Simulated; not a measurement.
Values are calculated unless marked as measured or tabulated.
Correlation energies from several functionals, in hartree. Species: K+ [Ar]; Ge4+ [Ar] 3d10; Tl3+ [Xe] 4f14 5d10; Cm3+ [Rn] 5f7. Code: a radial shooting solver on a logarithmic mesh with Libxc functionals. Model: non-relativistic Kohn-Sham, LDA (Slater exchange, Perdew-Wang correlation), spin-polarised, spherical densities, point nucleus. Every spin shell is full or empty, so the densities are truly spherical. Functionals are evaluated on that one density, not self-consistently.

| functional | K+ | Ge4+ | Tl3+ | Cm3+ |
|---|---|---|---|---|
| PW92 | -1.4704 | -2.6712 | -8.3068 | -10.023 |
| PZ | -1.4679 | -2.6674 | -8.3136 | -10.026 |
| Wigner | -0.93948 | -1.5131 | -4.2509 | -4.9823 |
| P86 | -0.82168 | -1.5953 | -5.4869 | -6.6941 |
| PW91 | -0.79133 | -1.5319 | -5.2492 | -6.4012 |
| OP (B88) | -0.74882 | -1.3753 | -4.2395 | -5.0640 |
| SCAN | -0.70963 | -1.4010 | -4.9046 | -6.0278 |
| r2SCAN | -0.71662 | -1.4096 | -4.9183 | -6.0378 |

Run times: 4 timed runs behind this took 0.15 to 0.35 s of wall time each, on one thread (processor not recorded).
